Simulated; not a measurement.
The numbers below are computed, except where a source is named.
Species: Ra40+. Configuration: [Kr] 4d10 4f2. Code: a radial shooting solver on a logarithmic mesh with Libxc functionals. Model: Dirac Kohn-Sham, relativistic LDA (MacDonald-Vosko exchange, VWN5 correlation), spin-unpolarised, spherical densities, finite nucleus; open shells fill j = l - 1/2 first; Fermi nuclear charge, rms radius 5.7211 fm.

Normalised radial functions P(r) = r R(r) (large component), r in bohr:

r           4d5/2   4f7/2
0.00092    0.0000  0.0000
0.00117    0.0000  0.0000
0.001499   0.0001  0.0000
0.001905   0.0002  0.0000
0.002422   0.0004  0.0000
0.003079   0.0007  0.0000
0.003914   0.0015  0.0000
0.004976   0.0029  0.0000
0.006326   0.0056  0.0001
0.008042   0.0108  0.0001
0.01031    0.0209  0.0004
0.0131     0.0390  0.0009
0.01665    0.0713  0.0021
0.02117    0.1268  0.0048
0.02691    0.2180  0.0111
0.03421    0.3586  0.0249
0.04349    0.5579  0.0536
0.05529    0.8069  0.1109
0.07085    1.0656  0.2223
0.09007    1.2105  0.4081
0.1145     1.0990  0.6939
0.1456     0.6016  1.0756
0.1851    -0.2644  1.4920
0.2352    -1.2323  1.8099
0.2991    -1.8592  1.8677
0.3802    -1.8331  1.5849
0.4872    -1.2400  1.0384
0.6193    -0.5732  0.5053
0.7873    -0.1669  0.1656
1.001     -0.0274  0.0327

4d5/2: eigenvalue -2038.8 eV, 1 radial node at r = 0.173 bohr, <r> = 0.349 bohr, 90 % of the charge inside 0.509 bohr. 4f7/2 (empty): eigenvalue -1753.9 eV, 0 radial nodes, <r> = 0.324 bohr, 90 % of the charge inside 0.485 bohr.

Timing: the calculation behind this took 0.16 s of wall time on one thread (processor not recorded).
